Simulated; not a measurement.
Molecule: MoH₂, charge 0, multiplicity 5. SMILES: [MoH2]
Coordinates optimised at B3LYP-D3(BJ)/def2-TZVP:
```
Mo
H 1 1.7120
H 1 1.7120 2 108.67
```
Charge 0, spin multiplicity 5.

Unscaled harmonic wavenumbers (cm⁻¹) in rising order, each level at its own minimum reached from this structure; the order of modes can differ between levels, and a negative number is imaginary. B3LYP-D3(BJ)/def2-TZVP: 581, 1813, 1827.

HF/3-21G: 524, 1511, 1544. Zero-point energy 5.1 against 6.0 kcal/mol; where all levels lie over 400 cm⁻¹, the wavenumbers are on average 0.860 times those of B3LYP-D3(BJ)/def2-TZVP.

HF/6-31G* with LANL2DZ past Ar: 532, 1520, 1558. Zero-point energy 5.2 against 6.0 kcal/mol; where all levels lie over 400 cm⁻¹, the wavenumbers are on average 0.869 times those of B3LYP-D3(BJ)/def2-TZVP.

B3LYP/6-31G* with LANL2DZ past Ar: 496, 1757, 1800. Zero-point energy 5.8 against 6.0 kcal/mol; where all levels lie over 400 cm⁻¹, the wavenumbers are on average 0.936 times those of B3LYP-D3(BJ)/def2-TZVP.
